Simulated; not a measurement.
Consider the redistribution: `[BH2][GaH][F]` + `C=[C](F)[GaH2]` → `C=[C]([GaH2])[GaH][F]` + `BF`.

Isolated molecules relaxed with PBE0-D4/def2-TZVP; ΔE leaves out vibrations. CCSD(T)/CBS adds triple-zeta CCSD(T) − MP2 to the extrapolated MP2 energy (def2 sets, frozen cores). This one scheme is used for every species. DFT in def2-TZVPP. B3LYP here is the variant with VWN-RPA as its local correlation; programs differ in this. HSE06 is defined as in plane-wave codes. For Ga outer-core shells are correlated without core-valence functions, which leaves a few kJ/mol of doubt a bond. Scalar relativity is left out up to krypton. Each species was taken in one conformer, which may not be the lowest.

Q: Is it downhill or uphill in electronic energy at CCSD(T)/CBS, and by how much? (An estimate is asked.)

A: Computed: Downhill: ΔE = -57.7 kcal/mol.

Q: What do these levels give: PBE-D4, revPBE-D4, B3LYP-D4, r2SCANh-D4, HSE06-D4, ωB97M-V, B2PLYP, PBE0, r2SCAN0, BHLYP, HF/def2-SVP, MP2/def2-QZVPP? (Best estimate.)

A: Computed: PBE-D4 -51.8, revPBE-D4 -51.8, B3LYP-D4 -54.7, r2SCANh-D4 -54.5, HSE06-D4 -53.7, ωB97M-V -54.8, B2PLYP -56.3, PBE0 -52.6, r2SCAN0 -55.0, BHLYP -54.9, HF/def2-SVP -56.7, MP2/def2-QZVPP -61.7 kcal/mol.

Q: What do rigid-rotor, harmonic-oscillator terms from PBE0-D4/def2-TZVP frequencies (298.15 K, 1 bar) make of the CCSD(T)/CBS value? (An estimate is asked.)

A: Computed: ΔZPE = +0.7 kcal/mol, ΔH = -56.7 kcal/mol, ΔS = -9 J/(mol·K), ΔG = -56.1 kcal/mol. Modes under 50 cm⁻¹ make the entropy rough.

Largest T1 diagnostic among the species: 0.014.

In def2-TZVPP, CCSD(T) changes the Hartree–Fock value by −1.8 kcal/mol (the triples alone add −0.6 kcal/mol) and MP2 changes it by −5.9 kcal/mol. The D4 term adds −1.9 kcal/mol with B3LYP and −1.0 kcal/mol with PBE0; it sums over pairs of atoms, weighted by their polarisabilities, and B3LYP, whose exchange is more repulsive, gets the larger term.

Wall-clock times of runs on species here (4 to 10 atoms): HSE06-D4/def2-TZVPP single point, 0.35 s on 2 threads; CCSD(T)/def2-SVP single point (4 runs), 0.2 to 4.9 s each on 2 threads, plus one NVIDIA H100 GPU for one of the runs; wB97M-V/def2-TZVPP single point (4 runs), 1.1 to 22 s each on 2 threads; PBE0-D4/def2-TZVP vibrational analysis (4 runs), 2.1 s to 1.8 min each on 2 threads, plus one NVIDIA H100 GPU for one of the runs. They ran on AMD EPYC 7R13 or Arm Neoverse V2 (where recorded). Some hosts and some GPUs were shared, and the program was a development build.
